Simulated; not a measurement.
Consider the formal exchange of groups at a C–N bond: `CC(N)C=N` + SiH₄ → `CC([SiH3])C=N` + NH₃.

Isolated molecules relaxed with PBE0-D4/def2-TZVP; ΔE leaves out vibrations. CBS: MP2 limit from def2 TZ/QZ plus the TZ coupled-cluster correction, frozen cores. This one scheme is used for every species. Functionals use def2-TZVPP. B3LYP here is the variant with VWN-RPA as its local correlation; programs differ in this. One conformer a species, not always the lowest.

| level | ΔE (kJ/mol) | difference from CCSD(T)/CBS |
| --- | --- | --- |
| PBE-D4 | -56.7 | -0.7 |
| r2SCAN-D4 | -56.5 | -0.5 |
| PBE0-D4 | -55.3 | 0.7 |
| B3LYP-D4 | -53.2 | 2.8 |
| ωB97X-V | -48.3 | 7.7 |
| ωB97M-V | -52.4 | 3.6 |
| B2PLYP | -51.3 | 4.7 |
| PBE | -53.6 | 2.4 |
| r2SCAN | -55.6 | 0.4 |
| PBE0 | -52.3 | 3.7 |
| B3LYP | -48.0 | 8.0 |
| HF/def2-TZVPP | -37.8 | 18.2 |
| MP2/def2-TZVPP | -58.4 | -2.4 |
| SCS-MP2/def2-TZVPP | -52.4 | 3.6 |
| CCSD/def2-TZVPP | -50.0 | 6.0 |
| CCSD(T)/def2-TZVPP | -52.1 | 3.9 |
| HF/def2-QZVPP | -38.5 | 17.5 |
| MP2/def2-QZVPP | -60.9 | -4.9 |
| SCS-MP2/def2-QZVPP | -54.8 | 1.2 |
| HF/CBS(def2) | -38.5 | 17.5 |
| MP2/CBS(def2) | -62.3 | -6.3 |
| CCSD/CBS(def2) | -53.9 | 2.1 |
| CCSD(T)/CBS | -56.0 | 0 |

Largest T1 diagnostic among the species: 0.012.

In def2-TZVPP, CCSD(T) changes the Hartree–Fock value by −14.3 kJ/mol (the triples alone add −2.1 kJ/mol) and MP2 changes it by −20.6 kJ/mol. The D4 term adds −5.1 kJ/mol with B3LYP and −3.0 kJ/mol with PBE0; it sums over pairs of atoms, weighted by their polarisabilities, and B3LYP, whose exchange is more repulsive, gets the larger term.

CCSD(T)/CBS has its own doubt, a few kJ/mol and more with outer-core shells, so smaller differences from it don't rank the levels.

Wall-clock times of runs on species here (4 to 14 atoms): PBE0-D4/def2-TZVPP single point (4 runs), 0.45 to 3.6 s each; r2SCAN-D4/def2-TZVPP single point (4 runs), 1.2 to 6.5 s each; PBE0-D4/def2-TZVP vibrational analysis (3 runs), 7.5 s to 2.2 min each; CCSD(T)/def2-TZVPP single point (4 runs), 1 s to 4.3 min each. They ran on 2 to 4 threads of various AMD EPYC and Arm Neoverse processors (where recorded). Some hosts were shared, so the times are rough. The program was a development build.
